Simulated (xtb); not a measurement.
C6H17N2Si, SMILES CC[N][SiH2]N(CC)CC (connectivity only; charge and spin as stated), charge -1, multiplicity 1. All values are semi-empirical tight-binding results from xtb (GFN2-xTB unless named), good for trends rather than for accurate numbers. The structure is a stationary point at GFN2-xTB. The spin state was assumed, not searched. The isomer is the one that the SMILES or the coordinates give; other isomers of the formula were not compared. The values are those of a single conformer.

Computed properties:
The orbital gap comes out as 5.17 eV, the zero-point energy is 137.5 kcal/mol and the G − E(el) at 298.15 K (modified RRHO) is 112.6 kcal/mol. The static polarisability (D4 model) is 127.4 bohr³ and the solvation energy, GFN2-xTB/ALPB(water) is -51.6 kcal/mol. The solvation energy, GFN2-xTB/ALPB(ether) is -45.0 kcal/mol.
